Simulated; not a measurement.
Reactions of F$_{2}$GaH$_{2}$N (`[NH2][Ga]([F])[F]`).

Program: an electronic-structure code. Geometries: PBE0-D4/def2-TZVP. ΔE: electronic, gas phase. CCSD(T)/CBS adds triple-zeta CCSD(T) − MP2 to the extrapolated MP2 energy (def2 sets, frozen cores). This one scheme is used for every species. DFT in def2-TZVPP. def2 core potentials past Kr. For Ga, Ge, Se, Sn outer-core shells are correlated without core-valence functions, which leaves a few kJ/mol of doubt a bond. Scalar relativity is left out up to krypton. Each species was taken in one conformer, which may not be the lowest.

```json
{"reaction": "`[NH2][Ga]([F])[F]` + H₂Se → `[F][Ga]([F])[SeH]` + NH₃", "ωB97X-V (eV)": "-0.63", "HF/CBS(def2) (eV)": "-0.61", "PBE0-D4 (eV)": "-0.72", "CCSD(T)/CBS(def2) (eV)": "-0.64"}
{"reaction": "`[NH2][Ga]([F])[F]` + `N[Si@H](F)N[Si@@H](N)Cl` → `[NH2][Ga]([F])[Cl]` + `N[Si@H](F)N[Si@H](N)F`", "ωB97X-V (eV)": "-0.87", "HF/CBS(def2) (eV)": "-0.95", "PBE0-D4 (eV)": "-0.87", "CCSD(T)/CBS(def2) (eV)": "-0.91"}
{"reaction": "`[NH2][Ga]([F])[F]` + `C#C[SiH2]CO` → `C#[C][Ga]([F])[F]` + `N[SiH2]CO`", "ωB97X-V (eV)": "-0.07", "HF/CBS(def2) (eV)": "-0.09", "PBE0-D4 (eV)": "-0.05", "CCSD(T)/CBS(def2) (eV)": "-0.04"}
{"reaction": "`[NH2][Ga]([F])[F]` + `[SiH3]O[Si]1(Cl)CO1` → `[NH2][Ga]([F])[O][SiH3]` + `F[Si]1(Cl)CO1`", "ωB97X-V (eV)": "-0.01", "HF/CBS(def2) (eV)": "0.01", "PBE0-D4 (eV)": "-0.02", "CCSD(T)/CBS(def2) (eV)": "-0.06"}
{"reaction": "`[NH2][Ga]([F])[F]` + `N#[C][Al]([Cl])[Cl]` → `N#[C][Ga]([F])[F]` + `[NH2][Al]([Cl])[Cl]`", "ωB97X-V (eV)": "-0.23", "HF/CBS(def2) (eV)": "-0.26", "PBE0-D4 (eV)": "-0.23", "CCSD(T)/CBS(def2) (eV)": "-0.19"}
{"reaction": "`[NH2][Ga]([F])[F]` + `C[S][Sn][F]` → `[F][Ga]([F])[F]` + `C[S][Sn][NH2]`", "ωB97X-V (eV)": "0.52", "HF/CBS(def2) (eV)": "0.46", "PBE0-D4 (eV)": "0.51", "CCSD(T)/CBS(def2) (eV)": "0.54"}
{"reaction": "`[NH2][Ga]([F])[F]` + `O=[CH][GeH3]` → `[NH2][Ga]([F])[GeH3]` + `O=CF`", "ωB97X-V (eV)": "-0.10", "HF/CBS(def2) (eV)": "0.08", "PBE0-D4 (eV)": "-0.22", "CCSD(T)/CBS(def2) (eV)": "-0.06"}
{"reaction": "`[NH2][Ga]([F])[F]` + `CB(Cl)[SeH]` → `[F][Ga]([F])[SeH]` + `CB(N)Cl`", "ωB97X-V (eV)": "-1.27", "HF/CBS(def2) (eV)": "-1.39", "PBE0-D4 (eV)": "-1.30", "CCSD(T)/CBS(def2) (eV)": "-1.20"}
{"reaction": "`[NH2][Ga]([F])[F]` + `[SH][SnH2][SH]` → `[NH2][Ga]([F])[SH]` + `[F][SnH2][SH]`", "ωB97X-V (eV)": "-0.11", "HF/CBS(def2) (eV)": "-0.04", "PBE0-D4 (eV)": "-0.08", "CCSD(T)/CBS(def2) (eV)": "-0.09"}
{"reaction": "`[NH2][Ga]([F])[F]` + H₂S → `[F][Ga]([F])[SH]` + NH₃", "ωB97X-V (eV)": "-0.48", "HF/CBS(def2) (eV)": "-0.45", "PBE0-D4 (eV)": "-0.56", "CCSD(T)/CBS(def2) (eV)": "-0.48"}
```

Largest T1 diagnostic: 0.016, for `C[S][Sn][F]`.

Wall times of runs on species here (3 to 14 atoms): PBE0-D4/def2-TZVPP single point (29 runs), 0.25 to 8.1 s each on 2 to 4 threads, plus one NVIDIA H100 GPU for 2 of the runs; wB97X-V/def2-TZVPP single point (29 runs), 0.45 to 12 s each on 2 to 4 threads, plus one NVIDIA H100 GPU for 2 of the runs; PBE0-D4/def2-TZVP relaxation (29 runs), 0.6 s to 2.7 min each on 2 to 4 threads, plus one NVIDIA H100 GPU for 3 of the runs; CCSD(T)/def2-TZVPP single point (29 runs), 0.3 s to 7.9 min each on 2 to 4 threads, plus one NVIDIA H100 GPU for 8 of the runs; PBE0-D4/def2-TZVP vibrational analysis (25 runs), 2.9 s to 3.8 min each on 2 to 4 threads, plus one NVIDIA H100 GPU for one of the runs. They ran on various AMD EPYC, Arm Neoverse and Intel Xeon processors (where recorded). Some hosts and some GPUs were shared with other jobs. The program was a development build.
